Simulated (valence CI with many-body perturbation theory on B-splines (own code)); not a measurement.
## Level structure of Fr81+

Calculated by configuration interaction combined with many-body perturbation theory (CI+MBPT): four valence electrons over a frozen Dirac-Fock core [He], radial functions for each j: 11 s, 11 p, 10 d, 8 f, 5 g, 2 h, with the one-electron correlation potential Σ1 (screened to all orders), the two-electron term Σ2, the three-electron term Σ3, Breit, model QED; selected single and double excitations, second order for the rest, scaled by the run's own slope (own B-spline code, finite nucleus).

No measured spectrum was set against this ion. As an estimate, large intervals hold to a few tenths of a per cent, small ones and those within an open d or f shell to about a per cent. Among the levels kept, up to 1100 cm⁻¹ of a level comes from second order outside the variational space, and about a tenth of that is noise between levels of different J, which matters for small intervals.

Levels 136 to 172 of 172, with energies above the lowest level, (2s^2 2p1/2^2) J=0. "Leading %" is the weight of the configuration and term that name the level; weights of strongly mixed levels are sums over their largest components and can fall short. In the jj column 3d3/2^4 stands for four electrons in 3d with j = 3/2.

| No. | Configuration | Term | J | E (× 10³ cm⁻¹) | Leading % | Second component | g | Leading jj |
| --- | --- | --- | --- | --- | --- | --- | --- | --- |
| 136 | 2s2.2p.4p | 3P | 0 | 167410 | 67 | 33 % 2s2.2p.4p 1S |  | 2s^2 2p1/2 4p1/2 (100 %) |
| 137 | 2s.2p2.4s | 5P | 1 | 169820 | 38 | 31 % 2s.2p2.4s 3S | 1.962 | 2s 2p1/2^2 4s (97 %) |
| 138 | 2s.2p2.4s | 3P | 0 | 169950 | 68 | 32 % 2s.2p2.4s 1S |  | 2s 2p1/2^2 4s (100 %) |
| 139 | 2s.2p2.4p | 3P° | 0 | 170230 | 54 | 39 % 2s.2p2.4p 5D° |  | 2s 2p1/2^2 4p1/2 (100 %) |
| 140 | 2s.2p2.4p | 3P° | 1 | 170240 | 33 | 20 % 2s.2p2.4p 5D° | 1.304 | 2s 2p1/2^2 4p1/2 (98 %) |
| 141 | 2s2.2p.4p | 3D | 2 | 170340 | 50 | 33 % 2s2.2p.4p 1D | 1.139 | 2s^2 2p1/2 4p3/2 (100 %) |
| 142 | 2s2.2p.4p | 3P | 1 | 170350 | 48 | 29 % 2s2.2p.4p 3S | 1.521 | 2s^2 2p1/2 4p3/2 (97 %) |
| 143 | 2s2.2p.4d | 3F° | 2 | 170590 | 75 | 20 % 2s2.2p.4d 1D° | 0.738 | 2s^2 2p1/2 4d3/2 (100 %) |
| 144 | 2s2.2p.4d | 3D° | 1 | 170680 | 49 | 33 % 2s2.2p.4d 1P° | 0.844 | 2s^2 2p1/2 4d3/2 (98 %) |
| 145 | 2s2.2p.4d | 3P° | 2 | 171400 | 48 | 36 % 2s2.2p.4d 3D° | 1.288 | 2s^2 2p1/2 4d5/2 (100 %) |
| 146 | 2s2.2p.4d | 3F° | 3 | 171410 | 45 | 33 % 2s2.2p.4d 1F° | 1.090 | 2s^2 2p1/2 4d5/2 (100 %) |
| 147 | 2s2.2p.4f | 3G | 3 | 171550 | 73 | 19 % 2s2.2p.4f 1F | 0.803 | 2s^2 2p1/2 4f5/2 (100 %) |
| 148 | 2s2.2p.4f | 3F | 2 | 171560 | 44 | 33 % 2s2.2p.4f 1D | 0.887 | 2s^2 2p1/2 4f5/2 (100 %) |
| 149 | 2s2.2p.4f | 3G | 4 | 171910 | 42 | 33 % 2s2.2p.4f 1G | 1.064 | 2s^2 2p1/2 4f7/2 (100 %) |
| 150 | 2s2.2p.4f | 3D | 3 | 171910 | 54 | 30 % 2s2.2p.4f 3F | 1.199 | 2s^2 2p1/2 4f7/2 (100 %) |
| 151 | 2s.2p2.4p | 3P° | 2 | 173300 | 38 | 18 % 2s.2p2.4p 5P° | 1.484 | 2s 2p1/2^2 4p3/2 (100 %) |
| 152 | 2s.2p2.4p | 3D° | 1 | 173320 | 29 | 22 % 2s.2p2.4p 1P° | 1.157 | 2s 2p1/2^2 4p3/2 (100 %) |
| 153 | 2s.2p2.4d | 3D | 1 | 173560 | 48 | 33 % 2s.2p2.4d 5F | 0.490 | 2s 2p1/2^2 4d3/2 (100 %) |
| 154 | 2s.2p2.4d | 3D | 2 | 173570 | 30 | 15 % 2s.2p2.4d 3F | 1.090 | 2s 2p1/2^2 4d3/2 (100 %) |
| 155 | 2s.2p2.4d | 3D | 3 | 174350 | 39 | 16 % 2s.2p2.4d 5D | 1.320 | 2s 2p1/2^2 4d5/2 (100 %) |
| 156 | 2s.2p2.4d | 3D | 2 | 174410 | 26 | 24 % 2s.2p2.4d 3F | 1.051 | 2s 2p1/2^2 4d5/2 (100 %) |
| 157 | 2s.2p2.4f | 3F° | 3 | 174490 | 29 | 15 % 2s.2p2.4f 3G° | 1.034 | 2s 2p1/2^2 4f5/2 (100 %) |
| 158 | 2s.2p2.4f | 3F° | 2 | 174490 | 47 | 30 % 2s.2p2.4f 5G° | 0.657 | 2s 2p1/2^2 4f5/2 (100 %) |
| 159 | 2s.2p2.4f | 3F° | 4 | 174840 | 40 | 17 % 2s.2p2.4f 5D° | 1.237 | 2s 2p1/2^2 4f7/2 (100 %) |
| 160 | 2s.2p2.4f | 3F° | 3 | 174860 | 27 | 22 % 2s.2p2.4f 3G° | 1.025 | 2s 2p1/2^2 4f7/2 (100 %) |
| 161 | 2s.2p2.3s | 5P | 3 | 176550 | 65 | 35 % 2s.2p2.3s 3D | 1.499 | 2s 2p3/2^2 3s (100 %) |
| 162 | 2s.2p2.3s | 3P | 2 | 176860 | 56 | 19 % 2s.2p2.3s 3D | 1.328 | 2s 2p3/2^2 3s (100 %) |
| 163 | 2s.2p2.3s | 3S | 1 | 177710 | 67 | 17 % 2s.2p2.3s 5P | 1.939 | 2s 2p3/2^2 3s (100 %) |
| 164 | 2s.2p2.3p | 3P° | 2 | 177750 | 26 | 26 % 2s.2p2.3p 5P° | 1.535 | 2s 2p3/2^2 3p1/2 (100 %) |
| 165 | 2s.2p2.3p | 3D° | 3 | 177750 | 41 | 21 % 2s.2p2.3p 5D° | 1.278 | 2s 2p3/2^2 3p1/2 (100 %) |
| 166 | 2s.2p2.3s | 1P | 1 | 177780 | 39 | 32 % 2s.2p2.3s 3D | 0.949 | 2s 2p3/2^2 3s (100 %) |
| 167 | 2s.2p2.3s | 3P | 2 | 177840 | 61 | 18 % 2s.2p2.3s 1D | 1.340 | 2s 2p3/2^2 3s (100 %) |
| 168 | 2s.2p2.3s | 1S | 0 | 178070 | 67 | 32 % 2s.2p2.3s 3P |  | 2s 2p3/2^2 3s (100 %) |
| 169 | 2s.2p2.3p | 3P° | 1 | 178860 | 33 | 18 % 2s.2p2.3p 3S° | 1.287 | 2s 2p3/2^2 3p1/2 (99 %) |
| 170 | 2s.2p2.3p | 3P° | 1 | 178860 | 50 | 22 % 2s.2p2.3p 1P° | 1.271 | 2s 2p3/2^2 3p1/2 (100 %) |
| 171 | 2s.2p2.3p | 3P° | 0 | 178870 | 79 | 17 % 2s.2p2.3p 5D° |  | 2s 2p3/2^2 3p1/2 (100 %) |
| 172 | 2s.2p2.3p | 3D° | 2 | 178870 | 32 | 24 % 2s.2p2.3p 3F° | 1.026 | 2s 2p3/2^2 3p1/2 (100 %) |

Where two levels of one J and parity lie close, their mixing, g and order are uncertain.

Cost: the calculation behind this needed 1.8 min of wall time on one thread of Arm Neoverse V1. The host was shared with other jobs, which can slow a run.
